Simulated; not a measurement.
Consider the redistribution: `C[B]([GeH3])[AlH][F]` + `F[CH]([AlH2])[SiH3]` → `[F][AlH][CH](F)[SiH3]` + `C[B]([AlH2])[GeH3]`.

Computed with an electronic-structure code on PBE0-D4/def2-TZVP structures; ΔE is electronic, products minus reactants. CBS: MP2 limit from def2 TZ/QZ plus the TZ coupled-cluster correction, frozen cores. Functionals use def2-TZVPP. B3LYP here is the variant with VWN-RPA as its local correlation; programs differ in this. For Ge outer-core shells are correlated without core-valence functions, which leaves a few kJ/mol of doubt a bond. Scalar relativity is left out up to krypton. Each species was taken in one conformer, which may not be the lowest.

| level | ΔE (kJ/mol) | difference from CCSD(T)/CBS |
| --- | --- | --- |
| B3LYP-D4 | -1.9 | -0.4 |
| ωB97X-V | -1.3 | 0.2 |
| ωB97M-V | -1.7 | -0.2 |
| B2PLYP | -1.6 | -0.1 |
| PBE | -2.8 | -1.3 |
| PBE0 | -2.2 | -0.7 |
| B3LYP | -1.7 | -0.2 |
| CCSD/def2-TZVPP | -1.9 | -0.4 |
| SCS-MP2/def2-QZVPP | -0.8 | 0.7 |
| MP2/CBS(def2) | -0.9 | 0.6 |
| CCSD(T)/CBS | -1.5 | 0 |

Largest T1 diagnostic among the species: 0.013.

CCSD(T)/CBS has its own doubt, a few kJ/mol and more with outer-core shells, so smaller differences from it don't rank the levels.

Wall-clock times of runs on species here (10 to 12 atoms): PBE0-D4/def2-TZVPP single point (4 runs), 2.9 to 6 s each; PBE0-D4/def2-TZVP vibrational analysis (2 runs), 3 to 4.2 min each. They ran on 2 to 4 threads of Arm Neoverse V1 or Arm Neoverse V2. The hosts were shared with other jobs. The program was a development build.
